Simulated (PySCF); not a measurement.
## Spinor energies of No¹⁰⁰⁺ (nobelium, charge +100)

Start: 1s2. Calculated with PySCF 2.14 in an uncontracted even-tempered set (15 s from 50 bohr⁻², ratio 2.6; 13 p from 65 bohr⁻², ratio 2.6; 6 d from 67 bohr⁻², ratio 2.8; 3 f from 2800 bohr⁻², ratio 2.8): generalised Hartree-Fock with the X2C-1e Hamiltonian and a Gaussian nucleus; spin-orbit coupling (SO) screened by Boettger's factors.

| spinor shell | electrons | ε, screened SO (eV) | weight of nominal j (screened SO) | rms radius, screened SO (bohr) |
| --- | --- | --- | --- | --- |
| 1s1/2 | 2 | -166632.6 | 1.000 | 0.0128 |

```csv
quantity,screened SO
E (hartree),-12341.19884
M_J,0
⟨J²⟩,0.000
⟨L²⟩,0.000
⟨S²⟩,0.000
```

Breit and QED terms are absent; they matter most for the inner s and p1/2 levels.

Densities and radii are taken from the X2C orbitals without a picture-change correction, which distorts them close to the nucleus.
